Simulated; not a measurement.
Species: KOH, net charge 0, triplet state. 
Coordinates optimised at B3LYP-D3(BJ)/def2-TZVP:
```xyz
3

K     -0.7054    -0.2815    -0.5749
O      1.4810     0.4859     1.2020
H      1.5548     1.4605     1.3072
```
Charge 0, spin multiplicity 3.

Basis-set convergence of Hartree-Fock and CCSD correlation energies (hartree) with the program. Correlated levels leave the core frozen; radicals and triplets are spin-unrestricted; no spin-orbit term is included. Frozen are the shells of the preceding noble gas and the d and f shells that filled before the atom's block. The outer core of K, Ca and their heavier congeners is not correlated, a term that matters for these elements. No relativistic terms.

```tsv
basis	functions	E(HF)	E(corr, CCSD)
def2-SVP	43	-674.40730	-0.16566
def2-TZVPP	78	-674.57877	-0.21413
def2-QZVPP	157	-674.59355	-0.23054
```

Question: Extrapolate the correlation energy of the two largest sets (X = 3 and 4) as X^-3.

Answer: E(corr) = (64·(-0.23054) - 27·(-0.21413))/37 = -0.2425 Eh, an estimate of the basis-set limit. The largest set recovers 95.1 % of it.
